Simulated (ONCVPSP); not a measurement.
**How hard is this holmium (Ho) ONCV potential?**

holmium (Ho), optimised norm-conserving Vanderbilt (ONCV), made with ONCVPSP 4.0.1 (Wu-Cohen, scalar-relativistic). Core [Kr] 4d10, reference 4f11 5s2 5p6 6s2. Waves: 5s+6s: rc 1.80 bohr, ncon 4, nbas 8, qcut 7.3 1/bohr, 2 projectors; 5p: rc 2.00 bohr, ncon 4, nbas 7, qcut 7 1/bohr, 3 projectors, debl 0.7 Ha; d scattering state at 0.19 Ha: rc 1.90 bohr, ncon 4, nbas 8, qcut 4.5 1/bohr, 2 projectors, debl 0.8 Ha; 4f: rc 1.20 bohr, ncon 4, nbas 9, qcut 13.6 1/bohr, 2 projectors, debl 2.2 Ha. Local part: polynomial inside 1.15 bohr (lpopt 5, dvloc0 0 Ha). Core correction: none.

In the p channel the program set the typed energies aside and used -0.951, 0.250, 0.950 Ha. In the d channel the program set the typed energies aside and used 0.050, 0.850 Ha.

Problem. For each optimised wave give the share of its norm inside rc, the residual kinetic energy above qcut (Ha) and the cutoffs (Ha) for errors of 10, 1, 0.1 and 0.01 mHa per electron.

Solution.

```tsv
wave	norm inside rc	residual KE	10 mHa	1 mHa	0.1 mHa	0.01 mHa
5s	0.886	6.7e-07	14.1	18.2	21.3	23.8
6s	0.036	2.7e-07	10.0	15.4	19.5	22.6
5p	0.828	4.4e-07	5.8	14.3	18.4	21.1
p projector 2	0.096	9.3e-07	5.2	13.2	18.2	21.5
p projector 3	0.079	2.1e-06	5.6	14.3	19.1	22.4
d projector 1	0.377	4.5e-04	6.8	9.2	14.8	47.5
d projector 2	0.208	7.2e-04	7.3	9.7	12.2	23.4
4f	0.817	1.4e-04	74.1	83.5	122.1	not reached
f projector 2	0.047	6.0e-05	68.5	80.7	90.4	160.0
```

The occupied waves need 83 Ha and 122 Ha for 1 and 0.1 mHa. Note: no bound ghost flagged; GHOST(+) flagged for s at 8.0 eV, p at 308.5 eV. Tests left out (the all-electron energies of this program are off by 10 to 40 meV for near-neutral 4f atoms).

The ONCVPSP run behind this needed 6.8 s (wall time) on one thread (processor not recorded).
